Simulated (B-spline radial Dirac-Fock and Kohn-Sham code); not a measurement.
# Scattering functions of Cf³⁵⁺

System: the Cf³⁵⁺ ion, configuration 1s2 2s2 2p6 3s2 3p6 3d10 4s2 4p6 4d10 4f14 5s2 5p1.

Input file task.json (cfg lists n, l and occupation; rrms is the nuclear radius in fm):

```json
{"items": [{
  "Z": 98,
  "q": 35,
  "cfg": [[1, 0, 2], [2, 0, 2], [2, 1, 6], [3, 0, 2], [3, 1, 6], [3, 2, 10], [4, 0, 2], [4, 1, 6], [4, 2, 10], [4, 3, 14], [5, 0, 2], [5, 1, 1]],
  "A": 251,
  "rrms": 5.8435,
  "do": ["scatter"],
  "s": [0.0, 0.04, 0.05, 0.06, 0.08, 0.09, 0.11, 0.13, 0.16, 0.19, 0.23, 0.28, 0.34, 0.41, 0.5, 0.6, 0.73, 0.88, 1.07, 1.29, 1.56, 1.88, 2.27],
  "pz": [0, 0.1, 0.2, 0.3, 0.4, 0.5, 0.6, 0.8, 1.0, 1.2, 1.4, 1.6, 1.8, 2.0, 2.5, 3.0, 4.0, 5.0, 7.0, 10.0, 15.0, 20.0, 30.0, 40.0, 60.0, 100.0],
  "hv_scatter": [1000, 2000, 5000, 8047.8, 10000, 20000, 30000, 500000]
}]}
```

Launch: `python xray_run.py task.json out`

Level of theory: Dirac-Fock densities; a radial B-spline solver. f₀ is the Fourier transform of the spherical electron density, S the Waller-Hartree incoherent function, and s = sin θ/λ. The electron scattering factor follows from the Mott-Bethe formula f_e = 0.023934 Å⁻¹·(Z − f₀)/s².

| s (Å⁻¹) | f₀ | S | f_e (Å) |
| --- | --- | --- | --- |
| 0 | 63.000 | 0.000 | – |
| 0.04 | 62.942 | 0.050 | 524.423 |
| 0.05 | 62.910 | 0.078 | 335.942 |
| 0.06 | 62.870 | 0.112 | 233.558 |
| 0.08 | 62.769 | 0.198 | 131.754 |
| 0.09 | 62.708 | 0.250 | 104.282 |
| 0.11 | 62.564 | 0.372 | 70.093 |
| 0.13 | 62.393 | 0.517 | 50.428 |
| 0.16 | 62.084 | 0.776 | 33.579 |
| 0.19 | 61.715 | 1.082 | 24.057 |
| 0.23 | 61.132 | 1.557 | 16.680 |
| 0.28 | 60.266 | 2.249 | 11.519 |
| 0.34 | 59.040 | 3.197 | 8.066 |
| 0.41 | 57.383 | 4.426 | 5.783 |
| 0.5 | 54.957 | 6.130 | 4.121 |
| 0.6 | 51.976 | 8.094 | 3.060 |
| 0.73 | 47.844 | 10.646 | 2.253 |
| 0.88 | 43.008 | 13.499 | 1.700 |
| 1.07 | 37.189 | 16.924 | 1.271 |
| 1.29 | 31.288 | 20.598 | 0.959 |
| 1.56 | 25.522 | 24.638 | 0.713 |
| 1.88 | 20.658 | 28.826 | 0.524 |
| 2.27 | 16.915 | 33.344 | 0.377 |

f₀ starts at the number of electrons, 63, and has fallen to half at s ≈ 1.28 Å⁻¹. The sum of ⟨r²⟩ over the electrons is 4.917 bohr². For an ion f_e diverges as s goes to zero, because of the net charge.

Values without a named source are computed, but for edge energies of neutral atoms, which are taken from tables.
